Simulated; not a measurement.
A set of 12 reactions (hydrolysis), with CCSD(T)/CBS values in kJ/mol:

```csv
reaction,ΔE
`C[O][Ga]([SH])[O]C` + H₂O → `C[O][Ga]([OH])[O]C` + H₂S,39.1
`O[SiH](F)[SiH2]Cl` + H₂O → `O[SiH2][SiH](O)F` + HCl,14.9
`BB(C)C[SiH3]` + H₂O → `BB(C)O` + `C[SiH3]`,-105.5
`C[Si](C)(C)N` + H₂O → `C[Si](C)(N)O` + CH₄,-115.5
`C[C](=N)[GeH2][OH]` + H₂O → `N=[C](O)[GeH2][OH]` + CH₄,-7.7
`C/C(F)=C/Br` + H₂O → `C/C(O)=C/Br` + H–F,-31.9
`CC[O][Al]([Cl])[Cl]` + H₂O → `[OH][Al]([Cl])[Cl]` + `CCO`,2.6
`O[Si](O)(F)[SeH]` + H₂O → `O[Si](O)(O)[SeH]` + H–F,37.4
`OC(O)(Br)I` + H₂O → `OC(O)(O)I` + HBr,-33.6
`[BH2][GaH][CH2]CF` + H₂O → `[BH2][GaH][OH]` + `CCF`,-69.5
`[CH3][Sc]([Cl])[Cl]` + H₂O → `[OH][Sc]([Cl])[Cl]` + CH₄,-198.8
`[CH3][Ga]([NH2])[CH2]F` + H₂O → `[CH3][Ga]([NH2])[OH]` + `CF`,-87.8
```

Computed with an electronic-structure code on PBE0-D4/def2-TZVP structures; ΔE is electronic, products minus reactants. CCSD(T)/CBS adds triple-zeta CCSD(T) − MP2 to the extrapolated MP2 energy (def2 sets, frozen cores). This one scheme is used for every species. Double bonds are as drawn, so ΔE can hold a change between cis and trans. Functionals use def2-TZVPP. B3LYP here is the variant with VWN-RPA as its local correlation; programs differ in this. Elements past krypton have def2 core potentials. For Br, Ga, Ge, I, Sc, Se outer-core shells are correlated without core-valence functions, which leaves a few kJ/mol of doubt a bond. Scalar relativity is left out up to krypton. Each species was taken in one conformer, which may not be the lowest.

Problem. Give the mean, mean absolute and largest difference (level minus CCSD(T)/CBS, kJ/mol) for: r2SCAN-D4, PBE0-D4, ωB97X-V, B2PLYP, r2SCAN, PBE0, B3LYP, SCS-MP2/def2-TZVPP, CCSD(T)/def2-TZVPP, MP2/def2-QZVPP, SCS-MP2/def2-QZVPP, HF/CBS(def2), MP2/CBS(def2), CCSD/CBS(def2). (Estimate.)

Solution. The program gave:
```csv
level,mean,mean absolute,largest
r2SCAN-D4,-6.2,7.1,-25.5
PBE0-D4,-1.8,4.4,-18.2
ωB97X-V,-5.6,6.8,-16.0
B2PLYP,-8.4,9.5,-15.4
r2SCAN,-6.9,8.1,-26.1
PBE0,-4.2,5.4,-21.5
B3LYP,-9.4,11.8,-22.2
SCS-MP2/def2-TZVPP,-6.0,6.2,-11.9
CCSD(T)/def2-TZVPP,-4.1,4.3,-8.1
MP2/def2-QZVPP,-1.3,2.7,6.5
SCS-MP2/def2-QZVPP,-3.8,4.4,-8.9
HF/CBS(def2),-14.1,17.6,-36.3
MP2/CBS(def2),0.4,3.0,9.4
CCSD/CBS(def2),-0.8,1.6,-2.8
```

The largest T1 diagnostic in the set is 0.015, for `[BH2][GaH][OH]` (customary mark 0.02).

CCSD(T)/CBS is a level of theory with its own doubt, and the functionals carry their triple-zeta basis error, so these figures describe this set and don't rank the functionals.

Wall-clock times of runs on species here (2 to 16 atoms): PBE0-D4/def2-TZVPP single point (34 runs), 0.15 to 4.3 s each on 2 to 8 threads, plus one NVIDIA H100 GPU for 3 of the runs; CCSD(T)/def2-QZVPP single point (7 runs), 0.75 to 16 s each on 2 threads; PBE0-D4/def2-TZVP relaxation (34 runs), 0.6 to 97 s each on 2 to 8 threads, plus one NVIDIA H100 GPU for 3 of the runs; CCSD(T)/def2-TZVPP single point (34 runs), 0.25 s to 6.6 min each on 2 to 8 threads, plus one NVIDIA H100 GPU for 3 of the runs. They ran on various AMD EPYC, Arm Neoverse and Intel Xeon processors (where recorded). Some hosts and some GPUs were shared with other jobs. The program was a development build.
